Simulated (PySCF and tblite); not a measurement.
The numbers below are computed, except where a source is named.
**Dynamics report: pyramidal inversion**

System: C₅H₁₁NO, numbered as in [CH3:1][N:2]1[CH2:3][CH2:4][O:5][CH2:6][CH2:7]1.

Motion: pyramidal inversion at N2. Level: BHandHLYP/pcSseg-1 + D3(BJ) on GFN2-xTB stationary points, with GFN2-xTB thermal terms. Rate constants are transition-state-theory values, counting equivalent paths, without tunnelling. Run with tblite and PySCF.

```json
{"point": "start", "symmetry": "Cs", "E(GFN2) kcal/mol": "0.0", "E(DFT) kcal/mol": "0.0", "ZPE change kcal/mol": "0.00", "lowest mode cm⁻¹": "154", "dipole D": "1.48"}
{"point": "saddle", "symmetry": "C1", "E(GFN2) kcal/mol": "7.3", "E(DFT) kcal/mol": "8.5", "ZPE change kcal/mol": "-0.96", "lowest mode cm⁻¹": "246i", "dipole D": "1.81"}
{"point": "end", "symmetry": "Cs", "E(GFN2) kcal/mol": "1.5", "E(DFT) kcal/mol": "4.2", "ZPE change kcal/mol": "0.21", "lowest mode cm⁻¹": "169", "dipole D": "1.38"}
```

```json
{"Electronic barrier": "8.5 kcal/mol", "Barrier with zero-point energy": "7.6 kcal/mol", "ΔH‡ (298 K)": "7.5 kcal/mol", "ΔS‡ (298 K, symmetry apart)": "0.2 cal/(mol K)", "Paths": "2 equivalent paths", "End point": "a different minimum", "Mean lifetime of the start against this motion at 298 K": "24 ns", "Cost": "57 s on 1 thread of Arm Neoverse V2, shared host (rough), peak memory 0.97 GiB, launched as `OMP_NUM_THREADS=1 python ens_run.py task.json out`"}
```

```
T/K  ΔG‡ kcal/mol    k s⁻¹  ΔG kcal/mol  k back s⁻¹
150           7.5       81          4.4     1.9×10⁸
200           7.5  5.9×10⁴          4.4     3.6×10⁹
250           7.5  3.2×10⁶          4.4    2.2×10¹⁰
298           7.5  4.2×10⁷          4.4    6.9×10¹⁰
350           7.5    3×10⁸          4.4    1.7×10¹¹
400           7.5  1.2×10⁹          4.4    3.2×10¹¹
500           7.7  9.2×10⁹          4.4    7.8×10¹¹
```

ΔG and ΔG‡ leave out symmetry numbers and mirror images; rates count paths: 2 out, 2 back.
